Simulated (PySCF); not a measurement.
A PySCF script (with the pyscf-properties extension) for the NMR shieldings of `CC(=O)C1=[CH][Ge@@H]([PH2])[CH2]1`, C$_{5}$H$_{9}$GeOP, on a GFN2-xTB geometry:

```python
import basis_set_exchange as bse
import numpy as np
from pyscf import gto, dft
from pyscf.prop import nmr

atoms = """
C    -2.704601    0.340152    0.475449
C    -1.821300    0.027681   -0.707867
O    -2.236436    0.011567   -1.845879
C    -0.411099   -0.260880   -0.383551
C     0.532668   -0.639315   -1.262353
Ge    1.944508   -0.751654    0.110491
P     3.807049    0.631812   -0.029137
C     0.201385   -0.181905    0.989342
H    -2.748027   -0.525323    1.134421
H    -2.291015    1.173891    1.038932
H    -3.706564    0.588041    0.135231
H     0.374010   -0.775203   -2.319459
H     2.343238   -2.192841    0.443284
H     3.785712    0.881586    1.339026
H     3.001945    1.732811   -0.298399
H    -0.246504   -0.869436    1.704148
H     0.168032    0.821046    1.414796
"""
names = dict.fromkeys(["C", "O", "Ge", "P", "H"], "pcSseg-1")
basis = {el: gto.basis.parse(bse.get_basis(n, elements=[el], fmt="nwchem")) for el, n in names.items()}
mol = gto.M(atom=atoms, basis=basis, charge=0, verbose=0)
mf = dft.RKS(mol, xc="PBE0")
mf.grids.level = 2
mf.grids.alignment = dft.numint.BLKSIZE   # the property module wants whole blocks of grid points
mf.conv_tol = 1e-9
mf.kernel()

calc = nmr.RKS(mf)   # GIAO
C = mf.mo_coeff
Co = C[:, mf.mo_occ > 0]
resp = mf.gen_response(singlet=True, hermi=2)
def vind(x):   # induced exchange potential for any number of trial vectors
    d = np.einsum("pi,xij,qj->xpq", C, 2 * x.reshape(-1, C.shape[1], Co.shape[1]), Co, optimize=True)
    return np.einsum("xpq,pi,qj->xij", resp(d - d.transpose(0, 2, 1)), C, Co, optimize=True).ravel()
mo1, _ = nmr.rhf.solve_mo1(calc, with_cphf=vind)
sigma = calc.kernel(mo1)
for i, s in enumerate(sigma):   # ppm
    w = np.linalg.eigvalsh((s + s.T) / 2)
    print("%2d %-2s iso %8.1f  s11 %8.1f  s22 %8.1f  s33 %8.1f" % (i, mol.atom_pure_symbol(i), w.mean(), *w))
```

Problem. What does it print?

Solution. 
```
 0 C  iso    155.9  s11    137.1  s22    144.1  s33    186.4
 1 C  iso    -11.2  s11   -100.8  s22    -29.8  s33     97.0
 2 O  iso   -335.7  s11   -951.4  s22   -408.5  s33    352.9
 3 C  iso     25.9  s11    -83.6  s22     40.7  s33    120.7
 4 C  iso     25.9  s11    -66.4  s22     -3.7  s33    148.0
 5 Ge iso   1411.9  s11   1280.6  s22   1440.5  s33   1514.6
 6 P  iso    605.1  s11    547.9  s22    619.6  s33    647.9
 7 C  iso    153.4  s11    137.1  s22    150.9  s33    172.2
 8 H  iso     29.5  s11     25.8  s22     30.0  s33     32.6
 9 H  iso     29.3  s11     25.2  s22     30.8  s33     31.8
10 H  iso     29.7  s11     26.3  s22     27.7  s33     34.9
11 H  iso     24.1  s11     23.0  s22     24.1  s33     25.3
12 H  iso     26.0  s11     19.4  s22     21.6  s33     37.0
13 H  iso     30.1  s11     24.7  s22     27.3  s33     38.4
14 H  iso     30.2  s11     24.5  s22     28.1  s33     37.9
15 H  iso     29.1  s11     25.2  s22     27.8  s33     34.3
16 H  iso     29.3  s11     25.3  s22     29.0  s33     33.7
```

These numbers come from an equivalent density-fitted implementation of the same equations, which agrees with the script to about 0.01 ppm for H and up to a few tenths of a ppm for heavy atoms, so last digits may differ.

Relativistic effects, spin–orbit coupling among them, are left out; they matter for Ge and for the light atoms bonded to it.

Size and cost of the density-fitted run: 212 basis functions, 98 s wall time on 1 thread of an Arm Neoverse N1, shared host; peak memory 0.93 GiB.
